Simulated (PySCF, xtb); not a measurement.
Al(F)3(SH2) (AlF₃H₂S), SMILES S.[F][Al]([F])[F] (of its parts, which are bonded in the computed structure), neutral, multiplicity 1.

GFN2-xTB in xtb at its own geometry gives an orbital gap of 5.66 eV and a dipole moment of 4.32 D.

Geometry: B3LYP-D3(BJ)/def2-SVP.

### Question
What does PySCF with r2SCAN/def2-TZVP give? (The exact figures need the calculation; the answer reports its results.)

### Answer
gap 6.97 eV (levels -8.83 and -1.87 eV), dipole 4.67 D.
